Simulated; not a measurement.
Results of a calculation; reference values are marked as such.
Problem. Coulomb parameter of the 3d shell of the copper ion Cu+ in the model configuration [Ar] 3d9 4s1, as a second difference U = [E(n + 0.5) + E(n - 0.5) - 2 E(n)] / (0.5)^2 with all orbitals relaxed. "Bare": the charge of the atom changes with n. "Screened": the 4s shell takes up the change at fixed total charge, which measures U(3d,3d) + U(4s,4s) - 2 U(3d,4s). Level of theory: scalar-relativistic Kohn-Sham, LDA (Slater exchange, Perdew-Wang correlation), spin-unpolarised, spherical densities, finite nucleus; Fermi nuclear charge, rms radius 3.8823 fm (a radial shooting solver on a logarithmic mesh with Libxc functionals). Estimate both.

Solution. U(bare) = 15.911 eV, U(screened by 4s) = 3.963 eV, against the Slater integral F0(3d,3d) = 27.177 eV with frozen orbitals.

Cost: 5 timed runs behind this took 0.06 to 0.07 s of wall time each (median 0.07 s), on one thread (processor not recorded).
